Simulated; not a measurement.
Results of a calculation; reference values are marked as such.
All-electron atom: Te II in [Kr] 4d9.75 5s2 5p3.25 (fractional occupations, a model configuration).

Code: a radial shooting solver on a logarithmic mesh with Libxc functionals. Model: Dirac Kohn-Sham, BLYP, spin-unpolarised, spherical densities, finite nucleus; open shells fill j = l - 1/2 first; Fermi nuclear charge, rms radius 4.7423 fm.

Energy parts (Ry):
part                        energy
total                 -13593.18402
kinetic                14375.67616
electron-nucleus      -32980.39052
Hartree                 5364.22988
exchange-correlation    -352.69955

Orbitals (lengths in bohr, moments of r in powers of bohr; <r^-3> diverges for s and p1/2; r(max) is where P^2 peaks):
orbital  occ.  eigenvalue (Ry)  <r^-3>      <r^4>   r(max)   <1/r>
1s1/2       2        -2324.037       -  2.871e-06  0.01793   55.57
2s1/2       2        -356.9690       -  0.0004915   0.1015   12.94
2p1/2       2        -334.5448       -  0.0003147  0.07793   12.93
2p3/2       4        -314.3611    4908  0.0003750  0.08264   11.96
3s1/2       2        -71.66071       -    0.02144   0.2928   4.602
3p1/2       2        -62.43731       -    0.02055   0.2792   4.512
3p3/2       4        -58.67607   933.8    0.02355   0.2898   4.274
3d3/2       4        -42.39366   148.6    0.01947   0.2360   4.127
3d5/2       6        -41.60693   137.8    0.02032   0.2390   4.066
4s1/2       2        -12.83424       -     0.6424   0.7008   1.839
4p1/2       2         -9.65977       -     0.8161   0.7208   1.727
4p3/2       4         -8.94056   178.7     0.9402   0.7451   1.650
4d3/2       4         -3.87038   21.13      2.033   0.8039   1.388
4d5/2    5.75         -3.76103   19.40      2.140   0.8127   1.369
5s1/2       2         -1.74197       -      32.11    1.761  0.6477
5p1/2       2         -1.06135       -      69.15    2.025  0.5389
5p3/2    1.25         -0.99065   17.41      81.49    2.109  0.5147

The highest occupied level is 5p3/2 at -13.479 eV. Summed over all electrons, <r^2> = 49.92 bohr^2, which gives a Langevin (diamagnetic) susceptibility term of -39.5 x 10^-6 cm^3/mol. The density falls to 0.001 e/bohr^3 at r = 4.25 bohr.

Run time: the calculation behind this needed 0.15 s on one thread (processor not recorded).
